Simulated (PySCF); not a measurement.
F3H2InO, neutral, multiplicity 1. Atoms are numbered in the order given.

```xyz
7

In     0.2033     0.1110     0.0000
F     -0.5837     0.8002     1.6652
F      1.9280    -0.7947     0.0000
F     -0.5837     0.8002    -1.6652
O     -1.5798    -1.3287     0.0000
H     -2.0845    -1.0307    -0.7778
H     -2.0845    -1.0307     0.7778
```

The structure is a stationary point at B3LYP-D3(BJ)/def2-SVP. The geometry has at least one imaginary mode, so it is a saddle point at that level. The structure was generated by enumeration; whether it is a known compound was not checked. The def2 effective core potentials stand for the cores of In; spin–orbit coupling is left out.

The numbers are results of CAM-B3LYP/def2-TZVP (PySCF), not measurements.

Symmetry labels are those of the subgroup Cs that the program uses (full group Cs).

Problem. List the valence orbital energies around the gap with their symmetry. (The exact figures need the calculation; the answer reports its results.)

Solution. 
| orbital | symmetry | energy (eV) |
|---|---|---|
| HOMO−7 | A" | -13.17 |
| HOMO−6 | A' | -13.09 |
| HOMO−5 | A' | -12.42 |
| HOMO−4 | A" | -12.36 |
| HOMO−3 | A" | -12.32 |
| HOMO−2 | A' | -12.30 |
| HOMO−1 | A' | -12.14 |
| HOMO | A" | -12.10 |
| LUMO | A' | -1.64 |
| LUMO+1 | A' | 0.13 |
| LUMO+2 | A' | 1.18 |
| LUMO+3 | A" | 1.31 |
